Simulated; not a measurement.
Computed with an electronic-structure code on PBE0-D4/def2-TZVP structures; ΔE is electronic, products minus reactants. CCSD(T)/CBS adds triple-zeta CCSD(T) − MP2 to the extrapolated MP2 energy (def2 sets, frozen cores). This one scheme is used for every species. Functionals use def2-TZVPP. B3LYP here is the variant with VWN-RPA as its local correlation; programs differ in this. One conformer a species, not always the lowest.

Reaction (hydrogenolysis of a C–C bond): `CCC[SiH2]S` + H₂ → `CC[SiH2]S` + CH₄

```tsv
level	ΔE (kJ/mol)	difference from CCSD(T)/CBS
PBE-D4	-64.9	-0.3
B3LYP-D4	-69.2	-4.6
ωB97X-V	-66.7	-2.1
PBE	-71.1	-6.5
B3LYP	-79.0	-14.4
MP2/def2-TZVPP	-62.5	2.1
CCSD/def2-TZVPP	-69.8	-5.2
CCSD(T)/def2-TZVPP	-65.9	-1.3
SCS-MP2/def2-QZVPP	-65.6	-1.0
MP2/CBS(def2)	-61.2	3.4
CCSD(T)/CBS	-64.6	0
```

Largest T1 diagnostic among the species: 0.010.

The D4 term adds +9.7 kJ/mol with B3LYP and +5.5 kJ/mol with PBE0; it sums over pairs of atoms, weighted by their polarisabilities, and B3LYP, whose exchange is more repulsive, gets the larger term. In def2-TZVPP, CCSD(T) changes the Hartree–Fock value by +20.1 kJ/mol (the triples alone add +3.9 kJ/mol) and MP2 changes it by +23.6 kJ/mol.

CCSD(T)/CBS has its own doubt, a few kJ/mol and more with outer-core shells, so smaller differences from it don't rank the levels.

Wall-clock times of runs on species here: MP2/def2-QZVPP single point (2 runs), 4.8 to 23 s each. They ran on 2 to 4 threads of AMD EPYC 7R13 or Intel Xeon Platinum 8259CL, plus one NVIDIA H100 GPU for one of the runs. Shared hosts and GPUs; development build.
